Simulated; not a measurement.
The program was given this input:
Input:
```yaml
crystal:
  periodic: [false, false, false]
  atoms:
    - {symbol: F, position_ang: [-0.00000000, -0.00000000, -1.18647100]}
    - {symbol: B, position_ang: [0.00000000, 0.00000000, 0.07261760]}
    - {symbol: O, position_ang: [0.00000000, 0.00000000, 1.28939388]}
basis:
  gaussian:
    orbitals: cc-pVDZ
total_charge: 2
magnetization: {spin_polarized: false}
correlation: {method: mp2}
```

The input holds the dication FBO²⁺ as a closed-shell singlet. Unrestricted orbitals would lower the Hartree–Fock energy well below this restricted reference, so the MP2 energies here belong to the restricted state and not to the ion's ground state.

**Question.** Estimate the total energy that the program with MP2/cc-pVDZ returns for this input.

**Answer.** -198.0623 Eh

**Question.** Give the number of basis functions at the level MP2/cc-pVDZ.

**Answer.** 42

**Question.** Estimate the MP2 correlation energy that MP2/cc-pVDZ returns for this input.

**Answer.** -0.3757 Eh
